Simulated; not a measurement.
Reactions of C2H8B2O (`BCB(C)O`).

Isolated molecules relaxed with PBE0-D4/def2-TZVP; ΔE leaves out vibrations. CCSD(T)/CBS adds triple-zeta CCSD(T) − MP2 to the extrapolated MP2 energy (def2 sets, frozen cores). This one scheme is used for every species. Triplets are unrestricted, without spin–orbit coupling. For Ge, Se outer-core shells are correlated without core-valence functions, which leaves a few kJ/mol of doubt a bond. Scalar relativity is left out up to krypton. Each species was taken in one conformer, which may not be the lowest.

(1) Order these by ΔE at CCSD(T)/CBS, lowest first. (Estimate.)
A. `BCB(C)O` + `[CH3][GeH2][CH]=[Se]` → `CB(O)C=[Se]` + `B[CH2][GeH2][CH3]`
B. `BCB(C)O` + H₂O → `CB(O)O` + `BC`
C. `BCB(C)O` + HCl → `BCB(C)Cl` + H₂O
D. `BCB(C)O` + H₂ → `CB(C)O` + BH₃
E. `BCB(C)O` + H₂S → `BCS` + `CBO`
F. `BCB(C)O` → `[CH2]` (triplet) + `BCBO`
G. `BCB(C)O` + `[NH2][Ge][OH]` → `C[O][Ge][NH2]` + `BCBO`
H. `BCB(C)O` + `BSC(O)O` → `BSC(O)OC` + `BCBO`

Largest T1 diagnostic: 0.014, for `CB(O)C=[Se]`.

Results:

(1) B (-101.0 kJ/mol), A (-25.4 kJ/mol), D (+3.5 kJ/mol), C (+36.2 kJ/mol), E (+77.6 kJ/mol), H (+91.0 kJ/mol), G (+101.0 kJ/mol), F (+486.0 kJ/mol).

Wall times of runs on species here: PBE0-D4/def2-TZVP vibrational analysis (15 runs), 0.15 s to 3.3 min each. They ran on 2 to 4 threads of various AMD EPYC and Arm Neoverse processors (where recorded). Some shared hosts; development build.
